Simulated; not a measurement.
Ionisation of the bohrium ion Bh3+, [Rn] 5f14 6d4, to [Rn] 5f14 6d3 as the strength of local exchange is varied. Method: Dirac Kohn-Sham, Slater X-alpha exchange (alpha = 2/3 is LDA exchange), no correlation, spin-unpolarised, spherical densities, point nucleus; open shells are shared between the two j in proportion to 2j + 1; computed with a radial shooting solver on a logarithmic mesh with Libxc functionals.

alpha  E(Bh3+) (hartree)  exchange (hartree)  IE (eV)  -e of the level emptied (eV)  <r> of it (bohr)
0.658        -41843.2900           -601.1507   35.182                28.774 (6d5/2)             1.968
0.667        -41851.5133           -609.4973   35.328                28.908 (6d5/2)             1.964
0.755        -41932.0068           -691.2843   36.769                30.230 (6d5/2)             1.929
0.823        -41994.3160           -754.7024   37.908                31.277 (6d5/2)             1.903
0.991        -42148.6659           -912.2005   40.812                33.960 (6d5/2)             1.842

NIST Atomic Spectra Database: 37.3 +/- 0.5 eV (semi-empirical). The Delta-SCF value meets it near alpha = 0.79. Spin polarisation and multiplet splitting are left out, so open shells lie too high by an amount that depends on their filling. Sharing an open shell by 2j + 1 raises it above the true ground level by a part of the spin-orbit splitting, which enters the differences from NIST.

Beside tabulated values, note that spin-unpolarised runs miss the spin-polarisation part of the exchange energy of open shells.

Time and hardware: 10 timed runs behind this needed 0.3 to 0.35 s of wall time each (median 0.31 s), on one thread (processor not recorded).
